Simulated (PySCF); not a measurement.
Species: C7H12F (charge +1).
Cartesian coordinates in Å at the GFN2-xTB level; atoms count from 1:
```
atom  x, y, z in Å
F1     2.571   -1.826    0.343
C2     2.346   -0.512    0.090
C3     0.933   -0.242   -0.200
C4    -0.041   -1.304   -0.110
C5    -1.474   -0.826   -0.267
C6    -1.679    0.386    0.646
C7    -0.776    1.547    0.237
C8     0.482    1.083   -0.560
H9     3.001   -0.210   -0.742
H10    2.672    0.061    0.975
H11    0.114   -1.847    0.836
H12    0.217   -2.084   -0.844
H13   -1.681   -0.543   -1.301
H14   -2.164   -1.625    0.001
H15   -1.460    0.085    1.672
H16   -2.721    0.698    0.610
H17   -1.318    2.261   -0.381
H18   -0.423    2.078    1.121
H19    1.268    1.837   -0.530
H20    0.127    0.993   -1.598
```

The geometry is computed with GFN2-xTB (gas phase).

Masses are those of the commonest isotopes; rigid-rotor values at the optimised geometry. The values belong to one conformer with, in the numbering `[F:1][CH2:2][C+:3]1[CH2:4][CH2:5][CH2:6][CH2:7][CH2:8]1`, F1–C2–C3–C4 4°, C2–C3–C4–C5 173°, C3–C4–C5–C6 -48°, C4–C5–C6–C7 63°, C5–C6–C7–C8 -23°.

Task: Give the principal moments of inertia and the rotational constants in MHz.

Result: Ia = 133.16, Ib = 366.25, Ic = 449.73 u·Å²; 505379 MHz·u·Å²/I gives A = 3795, B = 1380, C = 1124 MHz.

Task: What kind of rotor is it?

Result: An asymmetric top. Ray's parameter κ = (2B − A − C)/(A − C) = -0.808; −1 is the prolate and +1 the oblate limit.

Task: Is it planar, by Δ = Ic − Ia − Ib?

Result: Not planar: Δ = Ic − Ia − Ib = -49.68 u·Å². For a rigid frame Δ = −2 Σ m c², so Σ m c² = 24.84 u·Å² lies off the ab plane: 12.14 from hydrogen and 12.70 from heavier atoms. The atom farthest from that plane is 1.61 Å away.

Task: Estimate the classical rotational partition function at 10 K, 100 K and 500 K.

Result: Point group C1, symmetry number σ = 1; q = (√π/σ)·√((kT/h)³/(ABC)), k/h = 20836.6 MHz/K: 2200 at 10 K, 69500 at 100 K, 777000 at 500 K.

No GFN2-xTB frequencies stand behind this structure, so it isn't proved a minimum. These are rigid-rotor constants of the computed structure; measured ground-state constants (B0) also hold zero-point vibration.

Timing: the PBE0/pcSseg-1 NMR shielding run behind this (20 atoms in its input) needed 31 s on one thread of Arm Neoverse V2, with a peak memory of 0.87 GiB. The host was shared with other jobs, which can slow a run.
